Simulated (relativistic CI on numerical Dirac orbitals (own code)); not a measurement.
# Level scheme of Db XI

Method of calculation: Dirac-Coulomb-Breit CI, separate exchange-only KLI orbitals for each configuration, QED by a radiative potential, unscaled Slater integrals (own radial code, finite nucleus).

CI space (outside the closed core [Xe] 4f14 5d10): 5f9 6s2 6p6, 5f11 6s2 6p4, 5f10 6s2 6p5, 5f11 6s 6p5, 5f11 6p6, 5f10 6s 6p6, 5f8 6s2 6p6 7s, 5f10 6p6 7s. Levels of other configurations are missing.

```csv
No.,Configuration,Term,J,E (cm⁻¹),%,Next component (%)
41,5f11(4F°) 6p4(1D),4H°,11/2,51684.3,19,17 6G°
42,5f11(4G°) 6p4(1D),4I°,15/2,52113.8,32,30 6H°
43,5f11(2D°) 6p4(3P),4F°,7/2,52271.6,15,15 4D°
44,5f11(2D°) 6p4(3P),2D°,5/2,53032.3,27,16 4F°
45,5f11(2K°) 6p4(3P),4L°,19/2,53246.8,38,20 5f10 6s2 6p5 6K°
46,5f11 6s2 6p4,2G°,9/2,53634.7,17,16 4F°
47,5f11(4F°) 6p4(3P),2F°,7/2,53639.7,20,15 4F°
48,5f11(4I°) 6p4(1S),4I°,13/2,54183.2,28,23 4H°
49,5f11(2K°) 6p4(1D),2L°,17/2,55313.5,35,32 4K°
50,5f11(4F°) 6p4(3P),2F°,5/2,55981.4,21,18 4D°
51,5f11(2H°) 6p4(1S),2H°,11/2,56036.7,19,15 4H°
52,5f11(2G°) 6p4(3P),4F°,3/2,56431.7,26,16 4D°
53,5f11(4G°) 6p4(3P),6F°,7/2,56524.7,21,20 4F°
54,5f11(4G°) 6p4(3P),4F°,7/2,57273.2,19,17 2F°
55,5f10(5I) 6p5,6K°,19/2,57924.5,56,16 5f11 6s2 6p4 4L°
56,5f11(4F°) 6p4(3P),4F°,5/2,58902.8,23,14 2D°
57,5f11(4S°) 6p4(1D),4D°,3/2,58953.4,33,18 2P°
58,5f11(2K°) 6p4(3P),4K°,15/2,59415.8,24,21 4I°
59,5f11(4F°) 6p4(3P),4G°,11/2,59841.0,23,15 2H°
60,5f11 6s2 6p4,2D°,3/2,60786.3,22,20 4P°
61,5f11(4G°) 6p4(1D),4F°,9/2,60849.4,24,16 6F°
62,5f11(4D°) 6p4(1D),4G°,11/2,61628.3,22,21 6F°
63,5f11(2G°) 6p4(3P),2H°,11/2,62277.4,31,17 4G°
64,5f11(2G°) 6p4(1D),2G°,7/2,62837.0,18,15 4F°
65,5f11 6s2 6p4,4F°,9/2,63166.0,20,17 2H°
66,5f11(4F°) 6p4(1D),4D°,1/2,63175.6,37,19 2P°
67,5f10(5I) 6p5,6I°,17/2,63335.5,29,28 4K°
68,5f11 6s2 6p4,2H°,9/2,64277.9,17,14 2G°
69,5f11(4F°) 6p4(3P),2D°,3/2,64466.8,20,18 4D°
70,5f11(4I°) 6p4(3P),2I°,13/2,65018.7,23,18 4I°
71,5f11 6s2 6p4,2I°,13/2,65743.3,24,19 4I°
72,5f11(4G°) 6p4(3P),4F°,5/2,65894.1,24,14 4D°
73,5f11(2K°) 6p4(3P),4I°,11/2,66373.1,27,16 6F°
74,5f11(4F°) 6p4(1S),4F°,3/2,66402.3,21,17 6F°
75,5f11(2D°) 6p4(3P),4F°,9/2,66432.4,27,22 4G°
76,5f11(4D°) 6p4(1D),4F°,7/2,66478.5,17,16 2F°
77,5f11(4I°) 6p4(1S),4I°,13/2,66712.3,25,21 2I°
78,5f11(2H°) 6p4(1D),2K°,15/2,66742.7,36,23 4I°
79,5f11(2P°) 6p4(3P),2D°,5/2,67397.9,17,15 4D°
80,5f11(4G°) 6p4(1D),4D°,1/2,68447.7,28,21 2P°
81,5f11(2K°) 6p4(3P),2L°,17/2,68732.0,32,23 4K°
82,5f11(4I°) 6p4(1D),4G°,7/2,68988.8,17,16 6H°
83,5f11(2D°) 6p4(3P),4P°,1/2,69370.5,43,21 2P°
84,5f11(4G°) 6p4(3P),2F°,5/2,69753.6,24,16 4F°
85,5f11(2H°) 6p4(3P),4I°,15/2,70525.0,21,19 2K°
86,5f11(2L°) 6p4(3P),4M°,21/2,70867.1,71,25 2N°
87,5f11(4D°) 6p4(3P),4F°,9/2,71541.9,27,13 4G°
88,5f11(2I°) 6p4(1D),2K°,13/2,71664.6,29,23 2I°
89,5f11(2I°) 6p4(1D),2H°,11/2,71684.3,37,21 2I°
90,5f11(2P°) 6p4(3P),2D°,5/2,72341.2,21,19 2F°
91,5f11(2F°) 6p4(3P),4D°,1/2,72488.3,34,25 6F°
92,5f11(2H°) 6p4(3P),4G°,7/2,72719.5,20,19 2G°
93,5f11(2D°) 6p4(3P),2D°,3/2,72758.1,25,13 4F°
94,5f11(2L°) 6p4(1D),2L°,17/2,73176.7,39,32 4K°
95,5f11 6s2 6p4,2K°,15/2,73344.0,19,18 4K°
96,5f10(5I) 6p5,4H°,13/2,73406.0,37,12 5f11 6s2 6p4 2I°
97,5f11(2K°) 6p4(3P),4I°,9/2,73477.3,31,22 2H°
98,5f11(4G°) 6p4(3P),4G°,7/2,74222.4,21,20 2F°
99,5f11(2H°) 6p4(1D),2G°,9/2,74957.5,29,19 2H°
100,5f11(2H°) 6p4(1D),2H°,11/2,75023.6,19,16 4H°
101,5f11(2L°) 6p4(1D),2M°,19/2,75807.7,41,32 4L°
102,5f11(4I°) 6p4(1S),4I°,13/2,76047.6,20,19 4H°
103,5f10(5I) 6p5,6H°,15/2,76467.4,19,17 4I°
104,5f11(4G°) 6p4(3P),4F°,5/2,76489.4,21,15 4G°
105,5f11(2H°) 6p4(3P),2G°,7/2,77309.9,25,25 4H°
106,5f11(4D°) 6p4(3P),2P°,3/2,77323.3,22,18 4P°
107,5f11(2I°) 6p4(1D),2I°,11/2,77333.0,20,19 2H°
108,5f11(2I°) 6p4(3P),4H°,9/2,77575.6,16,16 4G°
109,5f11(4D°) 6p4(1D),4D°,7/2,77585.1,21,12 4F°
110,5f11(2G°) 6p4(3P),4F°,5/2,77922.2,16,16 4G°
```

Energies count from the lowest computed level; ° marks odd parity. Percentages are summed over parent terms; the parents shown are those of the largest component, closed shells are left out there.

The mean weight of the leading LS term, summed over parents, in these 70 levels is 26 %, and that of the leading jj configuration (from the same eigenvectors) 68 %, so jj coupling describes them better and the LS labels are nominal.

At this charge transitions that keep the count of f electrons are usually good to a few per cent. Terms inside the open d or f shell come out 10 to 20 % too wide with unscaled integrals. Levels and lines within the n = 5 or 6 shells can be off by up to 10 % or somewhat more, and those that change n by about 2 %, since core polarisation is missing. Levels that differ in their count of f electrons can be misplaced by several ten thousand cm⁻¹, since the correlation energy of f electrons is missing or only estimated; rates across such gaps can be off by orders of magnitude. The computed lowest level isn't the tabulated ground level, which NIST ASD gives as 5f9 6H°15/2; for such ions that label comes from theory and may be the wrong one.

LS names give the leading component of a level, which can be under half, so a name can repeat, a term be missing and a line seem to break the LS rules.

The run behind this needed 1.3 s of wall time on one thread (processor not recorded).
